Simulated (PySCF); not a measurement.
Simulated outer-valence photoelectron spectrum of `COB(O)P`. The calculation used EOM-IP-CCSD/aug-cc-pVDZ in PySCF, restricted Hartree–Fock reference, 9 core orbitals frozen, non-relativistic, gas phase, PBE0-D3(BJ)/def2-SVP geometry.

Each root has a Gaussian of 0.4 eV full width with its one-hole share as area; cross sections and vibrations are left out, and the highest printed point is 100.

(ionisation energy (eV), intensity): (9.0, 0), (9.2, 5), (9.4, 33), (9.6, 55), (9.8, 23), (10.0, 2), (10.2, 0), (10.4, 0), (10.6, 1), (10.8, 10), (11.0, 49), (11.2, 83), (11.4, 68), (11.6, 22), (11.8, 2), (12.0, 0), (12.2, 0), (12.4, 1), (12.6, 12), (12.8, 51), (13.0, 81), (13.2, 85), (13.4, 100), (13.6, 96), (13.8, 36), (14.0, 4), (14.2, 0), (14.4, 0), (14.6, 0), (14.8, 0), (15.0, 0), (15.2, 0), (15.4, 0), (15.6, 2), (15.8, 18), (16.0, 52), (16.2, 37), (16.4, 7), (16.6, 0)

Q: Where are the maxima, and how many lines lie under the curve?

A: 4 maxima, at 9.6, 11.2, 13.5 and 16.1 eV, from 8 lines. At this width some lines have no maximum of their own.

Q: List the lines with their holes.

A: 
| E (eV) | leading hole (HF orbital) | area | Koopmans (eV) |
| --- | --- | --- | --- |
| 9.57 | HOMO | 0.96 | 9.96 |
| 11.12 | HOMO-2 | 0.95 | 12.75 |
| 11.37 | HOMO-1 | 0.95 | 12.39 |
| 12.90 | HOMO-4 | 0.95 | 14.24 |
| 13.17 | HOMO-3 | 0.95 | 13.89 |
| 13.46 | HOMO-5 | 0.94 | 15.02 |
| 13.60 | HOMO-6 | 0.95 | 15.43 |
| 16.05 | HOMO-7 | 0.94 | 17.68 |

The widest gap, 2.45 eV, lies between 13.60 and 16.05 eV. Only orbitals with −ε under 21 eV, eight at most, were ionised, so the high end of the curve may lack lines.

The values belong to the conformer `[CH3:1][O:2][B:3]([OH:4])[PH2:5]`: C1–O2–B3–O4 178°, H–O4–B3–O2 -1°, H–P5–B3–O2 -57°, H–P5–B3–O2 -152°.

Cost: the PySCF run behind this (11 atoms in its input) needed 10 min of wall time on one thread (processor not recorded).
